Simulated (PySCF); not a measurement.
# NMR problem set

- σ from GIAO-PBE0/pcSseg-1
- GFN2-xTB geometry
- code: PySCF 2.14.0 with density-fitted response routines
- fast rotation and ring inversion assumed for equivalent nuclei, a single conformation, no relativistic terms, no solvent model

Referencing at the same level of theory: 1H, 13C vs TMS. Where no couplings were computed, multiplicities follow the n + 1 count of equivalent neighbours, and m marks all less simple cases (inequivalent or close neighbours, rings, F or P nearby). Shifts are as computed. Against solution values, carbons near 30 ppm lie about +3 ppm off and those near 130 ppm about +5 ppm. Of 1211 compounds with measured shifts, 218 miss one by over three times the rms of a fit or turn the order of signals round; such compounds aren't used in these exercises. OH and NH positions are gas-phase values without hydrogen bonding to other molecules.

Question: C6H8N2. 1H NMR (600 MHz, computed): δ 6.77 (m, 1H), 6.77 (m, 1H), 6.62 (d, 1H), 6.41 (m, 1H), 5.75 (m, 1H), 5.72 (m, 1H), 5.70 (m, 1H), 5.68 (m, 1H). 13C{1H} NMR (computed): δ 145.4 (CH), 134.4 (CH), 128.8 (CH2), 128.4 (CH), 125.3 (CH2), 124.8 (CH). Give a structure.

Answer: `C=C/C=N\N=C\C=C`. The formula gives 4 degrees of unsaturation (no ring in the answer). 6 carbon signals for 6 carbons: no two carbons are equivalent. Carbon types of the structure: 4 × CH, 2 × CH2, which accounts for all hydrogens. δC 145.4, 134.4: alkene CH; the olefinic region. δC 128.8, 125.3: terminal =CH2 carbon; an sp2 carbon of a C=C bond. δC 128.4, 124.8: C=N carbon. δH 5.75, 5.72, 5.70, 5.68: hydrogen on a terminal =CH2 carbon; attached to an sp2 carbon and in the plane of the double bond.

This is the structure that produced the data.

Question: C6H8N2. 1H NMR (500 MHz, computed): δ 9.34 (br s, 1H), 7.68 (m, 1H), 6.85 (m, 1H), 1.68 (m, 1H), 1.04 (m, 2H), 0.38 (m, 2H). 13C{1H} NMR (computed): δ 142.9, 132.3, 122.5, 15.3, 9.7. What is it?

Answer: `c1n[nH]cc1C1CC1`. Rings plus π bonds: 4 (2 rings in the answer). 5 carbon signals for 6 carbons: some carbons are equivalent by symmetry or fast rotation. Carbon types of the structure: 1 × C, 3 × CH, 2 × CH2, leaving 1 H on heteroatoms. δC 142.9, 122.5: aromatic CH next to a ring nitrogen. δC 132.3: substituted aromatic carbon. δH 9.34: hydrogen on a pyrrole-type ring nitrogen; exchangeable, gas-phase position. δH 7.68, 6.85: hydrogen on an aromatic CH next to a ring nitrogen; ring-current deshielding.

This is the structure that produced the data.

Run times: of two timed runs behind this (PBE0/pcSseg-1 NMR shielding; inputs of 16 atoms), the shorter needed 22 s of wall time and the longer 2 min, on one thread of Arm Neoverse V2 or Intel Xeon at 2.5 GHz. The hosts were shared with other jobs.
